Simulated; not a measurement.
Lr2+, 101 electrons, occupied as [Rn] 5f14 7s1.

Method: Dirac Kohn-Sham, BLYP, spin-unpolarised, spherical densities, finite nucleus; Fermi nuclear charge, rms radius 5.95 fm (estimated from 0.836 A^(1/3) + 0.57 fm); computed with a radial shooting solver on a logarithmic mesh with Libxc functionals.

Energy parts (hartree):
| part | energy |
|---|---|
| total | -37727.2923 |
| kinetic | 49653.6236 |
| electron-nucleus | -100554.2449 |
| Hartree | 13768.8259 |
| exchange-correlation | -595.4968 |

Orbitals (lengths in bohr, moments of r in powers of bohr):
orbital,occ.,eigenvalue (hartree),<r^2>
1s1/2,2,-5632.893,0.0001871
2s1/2,2,-1100.904,0.002700
2p1/2,2,-1067.966,0.001800
2p3/2,4,-816.9102,0.002952
3s1/2,2,-287.9080,0.01760
3p1/2,2,-272.3230,0.01557
3p3/2,4,-212.7987,0.02156
3d3/2,4,-188.3067,0.01594
3d5/2,6,-177.1498,0.01750
4s1/2,2,-78.35752,0.07985
4p1/2,2,-70.98865,0.07835
4p3/2,4,-54.61733,0.1035
4d3/2,4,-43.02373,0.1000
4d5/2,6,-40.17145,0.1075
4f5/2,6,-24.89307,0.09572
4f7/2,8,-24.08690,0.09913
5s1/2,2,-18.76981,0.3215
5p1/2,2,-15.65590,0.3399
5p3/2,4,-11.30214,0.4500
5d3/2,4,-6.75292,0.5358
5d5/2,6,-6.11594,0.5804
6s1/2,2,-3.17507,1.546
6p1/2,2,-2.22375,1.902
6p3/2,4,-1.54217,2.801
5f5/2,6,-1.07192,1.150
5f7/2,8,-0.97414,1.239
7s1/2,1,-0.67375,10.01

The highest occupied level is 7s1/2 at -18.334 eV. The electron density at the nucleus is 1.575e+07 e/bohr^3.

The run behind this took 0.19 s (wall time) on one thread (processor not recorded).
